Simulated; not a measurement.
`CC(=N)SBO` + `OCO` → `OBOCO` + `CC(=N)S`  (ligand exchange at a B–S bond)

Program: an electronic-structure code. Geometries: PBE0-D4/def2-TZVP. ΔE: electronic, gas phase. CCSD(T)/CBS adds triple-zeta CCSD(T) − MP2 to the extrapolated MP2 energy (def2 sets, frozen cores). This one scheme is used for every species. Functionals use def2-TZVPP. B3LYP here is the variant with VWN-RPA as its local correlation; programs differ in this. Each species was taken in one conformer, which may not be the lowest.

| level | ΔE (kJ/mol) | difference from CCSD(T)/CBS |
| --- | --- | --- |
| PBE-D4 | -52.2 | 8.7 |
| r2SCAN-D4 | -59.9 | 1.0 |
| PBE0-D4 | -56.3 | 4.6 |
| B3LYP-D4 | -64.4 | -3.5 |
| r2SCAN | -60.5 | 0.4 |
| PBE0 | -58.3 | 2.6 |
| HF/def2-TZVPP | -80.8 | -19.9 |
| MP2/def2-TZVPP | -60.4 | 0.5 |
| SCS-MP2/def2-TZVPP | -64.9 | -4.0 |
| CCSD/def2-TZVPP | -67.1 | -6.2 |
| CCSD(T)/def2-TZVPP | -63.3 | -2.4 |
| HF/def2-QZVPP | -81.8 | -20.9 |
| MP2/def2-QZVPP | -59.4 | 1.5 |
| SCS-MP2/def2-QZVPP | -63.8 | -2.9 |
| HF/CBS(def2) | -82.0 | -21.1 |
| CCSD/CBS(def2) | -64.7 | -3.8 |
| CCSD(T)/CBS | -60.9 | 0 |

Largest T1 diagnostic among the species: 0.014.

From PBE to PBE0 (25 % exact exchange), in def2-TZVPP and without D4, ΔE moves by −3.9 kJ/mol. In def2-TZVPP, CCSD(T) changes the Hartree–Fock value by +17.5 kJ/mol (the triples alone add +3.8 kJ/mol) and MP2 changes it by +20.4 kJ/mol. The D4 term adds +3.6 kJ/mol with B3LYP and +1.9 kJ/mol with PBE0; it sums over pairs of atoms, weighted by their polarisabilities, and B3LYP, whose exchange is more repulsive, gets the larger term.

CCSD(T)/CBS has its own doubt, a few kJ/mol and more with outer-core shells, so smaller differences from it don't rank the levels.

Wall times of runs on species here (7 to 12 atoms): PBE-D4/def2-TZVPP single point (4 runs), 1 to 3.1 s each on 2 to 4 threads; r2SCAN-D4/def2-TZVPP single point (4 runs), 1.6 to 6 s each on 2 to 4 threads; MP2/def2-QZVPP single point (3 runs), 8 to 35 s each on 2 to 4 threads; PBE0-D4/def2-TZVP vibrational analysis, 47 s on 2 threads. They ran on various AMD EPYC, Arm Neoverse and Intel Xeon processors. The hosts were shared, so the times are rough. The program was a development build.
